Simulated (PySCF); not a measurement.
[Dy(Cp)2]+: from a saddle point downhill

PySCF 2.14.0, RKS PBE, Dy lcecp-1-SVP with ECP55, C def2-SVP, H def2-SVP; non-relativistic Hamiltonian with scalar-relativistic core potentials where named; density fitting; no spin-orbit coupling. Relaxed within the symmetry of its start, the geometry (D5d) is

```xyz
21

Dy    0.0000    0.0000    0.0000
C     0.0000    1.2166    2.3307
C    -1.1570    0.3759    2.3307
C    -0.7151   -0.9842    2.3307
C     0.7151   -0.9842    2.3307
C     1.1570    0.3759    2.3307
H     0.0000    2.3150    2.3833
H    -2.2017    0.7154    2.3833
H    -1.3607   -1.8729    2.3833
H     1.3607   -1.8729    2.3833
H     2.2017    0.7154    2.3833
C     0.0000   -1.2166   -2.3307
C    -1.1570   -0.3759   -2.3307
C    -0.7151    0.9842   -2.3307
C     0.7151    0.9842   -2.3307
C     1.1570   -0.3759   -2.3307
H     0.0000   -2.3150   -2.3833
H    -2.2017   -0.7154   -2.3833
H    -1.3607    1.8729   -2.3833
H     1.3607    1.8729   -2.3833
H     2.2017   -0.7154   -2.3833
```

and its lowest harmonic modes are -68, -68, -29, 236, 236, 247 cm⁻¹ (negative: unstable). It was moved along the lowest mode and relaxed again, within the group Cs that the move left.

**Question.** Where does it end, and how much lower?

**Answer.** In Cs, 0.274 eV lower, after 17 steps:
```xyz
21

Dy   -0.4158    0.5723    0.0003
C     0.1321    1.0279    2.5214
C    -1.0231    0.1886    2.5198
C    -0.6440   -1.0845    1.9876
C     0.7481   -1.0329    1.6684
C     1.2267    0.2746    1.9903
H     0.1832    2.0555    2.9107
H    -2.0169    0.4570    2.9076
H    -1.2929   -1.9673    1.8970
H     1.3534   -1.8654    1.2866
H     2.2670    0.6191    1.9021
C     0.0436   -1.2750   -1.7533
C    -1.0461   -0.5220   -2.2873
C    -0.5674    0.7860   -2.6105
C     0.8240    0.8367   -2.2846
C     1.2024   -0.4331   -1.7517
H     0.0130   -2.3312   -1.4532
H    -2.0654   -0.8975   -2.4608
H    -1.1503    1.5892   -3.0847
H     1.4964    1.6903   -2.4557
H     2.2158   -0.7308   -1.4501
```

**Question.** How do the contacts change?

**Answer.** 
| contact | saddle (Å) | end (Å) |
| --- | --- | --- |
| Dy1–C2 (Cp) | 2.629 | 2.620 |
| Dy1–C12 (Cp) | 2.629 | 2.588 |
| Dy1–C5 (Cp) | 2.629 | 2.591 |


No frequency check is given for the end, and other unstable modes may remain.

An lcecp potential fixes the number of 4f electrons, so in runs with it no electron can move into or out of that shell.

State: singlet in the valence, with the 4f electrons in the core potential.

Cost: 3 timed runs behind this (inputs of 21 atoms) needed 2.3 to 6.3 min of wall time each, on 4 threads of Arm Neoverse N1. The hosts were shared with other jobs, which can slow a run.
